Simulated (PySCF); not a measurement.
**AtF3, singlet: molecular constants**

Computed with PBE0/[At def2-TZVP with ECP60, F def2-TZVP], scalar-relativistic core potentials, density fitting, no spin–orbit coupling, PySCF.

The structure is a minimum.

| Quantity | Value |
| --- | --- |
| Point group | C2v |
| Bond lengths | At–F 1.950 Å, At–F 2.033 Å (×2) |
| Bond angles | F–At–F 85.6° (×2), F–At–F 171.2° |
| Enthalpy at 298.15 K above 0 K | 15.96 kJ/mol |
| Dipole moment | 2.79 D |
| Lowest empty level | -3.96 eV |
| Highest occupied level | -8.36 eV |
| Atomisation energy without zero-point energy | 776 kJ/mol |
| Zero-point energy | 13.7 kJ/mol |
| Rotational symmetry number | 2 |
| Heat capacity Cp at 298.15 K | 70.1 J/(mol K) |
| Entropy at 298.15 K and 1 bar | 318.4 J/(mol K) |
| Rotational constants | 0.2544, 0.1079, 0.07578 cm⁻¹ |
| Principal polarisabilities | 25.7, 34.6, 48.2 bohr³ |
| Principal quadrupole moments (Buckingham, traceless) about the centre of mass | -12.70, 6.27, 6.44 D Å |

Harmonic modes (masses in u: At 209.987, F 18.998):
```tsv
symmetry	ω (cm⁻¹)	IR (km/mol)
a1	123	16.8
b1	176	18.1
b2	245	3.3
b2	550	242
a1	558	1.2
a1	631	47.3
```

In C2v the vibrations span 3a1 + b1 + 2b2. Here b1 is antisymmetric to the molecular plane and b2 lies in it.

Charges (e):
```tsv
atom	Mulliken	Löwdin	polar tensor	Mayer order to At1
At1	1.21	1.13	1.91	–
F2	-0.32	-0.29	-0.48	0.94
F3,4	-0.45	-0.42	-0.71	0.76
```

Mulliken populations on At1 (electrons outside its core potential): s 3.97, p 9.35, d 10.31, f 0.16.

Counting electrons, astatine keeps 4 of its valence electrons outside its bonds, so the VSEPR class is AX3E2 and the expected shape is T-shaped (C2v), as computed.

Spin–orbit coupling, left out here, can matter for elements this heavy.

The final relaxation and frequency run took of the order of 2.7 core-minutes on a shared host.
